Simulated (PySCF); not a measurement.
Isomers of C5H13NOSi, from PySCF 2.14.0, PBE0-D3(BJ)/def2-SVP geometry optimisation, gas phase. One conformer each, no zero-point energy, no frequencies.

Problem. Which isomer lies lower at this level?
A. `[CH3:1][C@@H:2]1[CH2:3][NH:4][Si@H:5]([OH:6])[C@H:7]1[CH3:8]` with N4–Si5–O6–H -45°, C1–C2–C3–N4 -82°, C2–C3–N4–Si5 -24°, C3–N4–Si5–O6 123°, N4–Si5–C7–C8 -98°: A = 2004, B = 1555, C = 1334 MHz, dipole 2.08 D
B. `[CH3:1][O:2][CH2:3][C@@H:4]1[CH2:5][NH:6][SiH2:7][CH2:8]1` with C1–O2–C3–C4 180°, O2–C3–C4–C5 64°, C3–C4–C5–N6 -167°, C4–C5–N6–Si7 28°, C5–N6–Si7–C8 -7°, N6–Si7–C8–C4 -16°: A = 3920, B = 892.4, C = 827.0 MHz, dipole 1.85 D

Solution. A. That is `C[C@@H]1CN[Si@H](O)[C@H]1C`, 47.1 kcal/mol below the other.

```csv
SMILES,mapped SMILES,E (Eh),relative (kcal/mol),relative (kJ/mol),dipole (D)
C[C@@H]1CN[Si@H](O)[C@H]1C,[CH3:1][C@@H:2]1[CH2:3][NH:4][Si@H:5]([OH:6])[C@H:7]1[CH3:8],-617.08689,0.0,0.0,2.08
COC[C@@H]1CN[SiH2]C1,[CH3:1][O:2][CH2:3][C@@H:4]1[CH2:5][NH:6][SiH2:7][CH2:8]1,-617.01176,47.1,197.3,1.85
```

As drawn, the lower has an O–H bond and an Si–O bond, which the higher lacks.

Timing: of two timed runs behind this (PBE0-D3(BJ)/def2-SVP geometry optimisation; inputs of 21 atoms), the shorter needed 2.9 min of wall time and the longer 4.3 min, on one thread of AMD EPYC or Arm Neoverse V1. The hosts were shared, so the times are rough.
